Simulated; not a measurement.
Species: Es I. Configuration: [Xe] 4f14 5d10 5f11 6s1 6p6 7s2 6f1 (not the ground configuration). Method: Dirac Kohn-Sham, RPBE, spin-unpolarised, spherical densities, point nucleus; open shells fill j = l - 1/2 first; computed with a radial shooting solver on a logarithmic mesh with Libxc functionals.

Unscreened Slater integrals over Kohn-Sham orbitals (hartree). Large and small components are both included. Empty in this configuration: 6d3/2.

F0(6f5/2,6f5/2): 0.055007
F2(6f5/2,6f5/2): 0.031330
F4(6f5/2,6f5/2): 0.021203
F0(6f5/2,7s1/2): 0.068237
G3(6f5/2,7s1/2): 0.00078355
F0(6f5/2,5f7/2): 0.068349
F2(6f5/2,5f7/2): 0.00086218
F4(6f5/2,5f7/2): 8.0124e-05
G2(6f5/2,5f7/2): 4.0959e-05
G4(6f5/2,5f7/2): 3.0032e-05
G6(6f5/2,5f7/2): 2.2869e-05
F0(6f5/2,5f5/2): 0.068350
F2(6f5/2,5f5/2): 0.00080687
F4(6f5/2,5f5/2): 7.2953e-05
G0(6f5/2,5f5/2): 4.1879e-05
G2(6f5/2,5f5/2): 3.9762e-05
G4(6f5/2,5f5/2): 2.9058e-05
F0(6f5/2,6d3/2): 0.068284
F2(6f5/2,6d3/2): 0.0039839
G1(6f5/2,6d3/2): 0.00062191
G3(6f5/2,6d3/2): 0.00036845
F0(7s1/2,7s1/2): 0.26818
F0(7s1/2,5f7/2): 0.33922
G3(7s1/2,5f7/2): 0.019674
F0(7s1/2,5f5/2): 0.34015
G3(7s1/2,5f5/2): 0.018369
F0(7s1/2,6d3/2): 0.29626
G2(7s1/2,6d3/2): 0.11361
F0(5f7/2,5f7/2): 0.80481
F2(5f7/2,5f7/2): 0.39552
F4(5f7/2,5f7/2): 0.25707
F6(5f7/2,5f7/2): 0.18836
F0(5f7/2,5f5/2): 0.81728
F2(5f7/2,5f5/2): 0.40215
F4(5f7/2,5f5/2): 0.26160
G2(5f7/2,5f5/2): 0.40150
G4(5f7/2,5f5/2): 0.26126
G6(5f7/2,5f5/2): 0.19153
F0(5f7/2,6d3/2): 0.44025
F2(5f7/2,6d3/2): 0.13684
G3(5f7/2,6d3/2): 0.058402
G5(5f7/2,6d3/2): 0.043595
F0(5f5/2,5f5/2): 0.83030
F2(5f5/2,5f5/2): 0.40943
F4(5f5/2,5f5/2): 0.26666
F0(5f5/2,6d3/2): 0.44214
F2(5f5/2,6d3/2): 0.13327
G1(5f5/2,6d3/2): 0.072794
G3(5f5/2,6d3/2): 0.054258
F0(6d3/2,6d3/2): 0.34944
F2(6d3/2,6d3/2): 0.18049

Cost: the run behind this took 0.43 s on one thread of Arm Neoverse N1. The host was shared with other jobs, which can slow a run.
